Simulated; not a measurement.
Initial-state core-level shifts of the astatine ion At+ when its valence configuration changes from [Hg] 6p4. Calculated with a radial shooting solver on a logarithmic mesh with Libxc functionals: Dirac Kohn-Sham, PBE, spin-unpolarised, spherical densities, finite nucleus; open shells fill j = l - 1/2 first; Fermi nuclear charge, rms radius 5.5391 fm. Shifts are changes of the shell-averaged eigenvalues in eV (positive: less bound); the change of the density at the nucleus, which sets a Mossbauer isomer shift, is in e/bohr^3, on a base of 3.504e+06.

valence                          2p       3s       4p       5p  density at nucleus
[Xe] 4f14 5d10 6s1.5 6p4.5   -1.011   -1.017   -1.016   -0.986              -228.2
[Xe] 4f14 5d10 6s1 6p5       -2.005   -2.017   -2.014   -1.955              -462.7
[Xe] 4f14 5d9 6s2 6p5        -7.280   -7.154   -6.970   -5.942              +126.0
[Xe] 4f13 5d10 6s2 6p5      -24.579  -27.221  -22.595   -9.870              +438.2
[Xe] 4f13.5 5d10 6s2 6p4.5  -12.187  -13.499  -11.240   -4.924              +217.1
[Xe] 4f14 5d9 6s1.5 6p5.5    -8.257   -8.137   -7.950   -6.884              -121.2
[Xe] 4f14 5d10 6p6           -3.945   -3.971   -3.965   -3.842              -949.7
[Xe] 4f12 5d10 6s2 6p6      -49.971  -55.318  -45.637  -19.821              +892.6

Run times: 9 timed runs behind this took 0.13 to 0.14 s of wall time each (median 0.13 s), on one thread (processor not recorded).
